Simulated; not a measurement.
Reactions of C$_{2}$H$_{8}$BNS, SMILES `CBSCN`.

Calculated with an electronic-structure code (gas phase, PBE0-D4/def2-TZVP geometries, no zero-point term in ΔE). CCSD(T)/CBS is the MP2 limit (def2-TZVPP, def2-QZVPP) plus CCSD(T) − MP2 in def2-TZVPP, frozen cores. This one scheme is used for every species. One conformer a species, not always the lowest.

(1) Order these by ΔE at CCSD(T)/CBS, lowest first. (An estimate is asked.)
A. `CBSCN` + `C=C(C)F` → `C=C(F)BC` + `CSCN`
B. `CBSCN` + `C[SiH2]O` → `CB[SiH2]O` + `CSCN`
C. `CBSCN` + `B[CH2][AlH2]` → `BCBC` + `NC[S][AlH2]`
D. `CBSCN` + `O[SiH2]F` → `CBO[SiH2]F` + `NCS`
E. `CBSCN` + `CB([SiH3])Cl` → `CBB([SiH3])Cl` + `CSCN`

Largest T1 diagnostic: 0.013, for `CBB([SiH3])Cl`.

Answers

(1) D (-5.2 kcal/mol), C (+3.4 kcal/mol), A (+25.1 kcal/mol), E (+40.1 kcal/mol), B (+43.3 kcal/mol).

Wall times of runs on species here: PBE0-D4/def2-TZVP vibrational analysis (11 runs), 38 s to 7.9 min each. They ran on 2 to 4 threads of various Arm Neoverse and Intel Xeon processors (where recorded). Some shared hosts; development build.
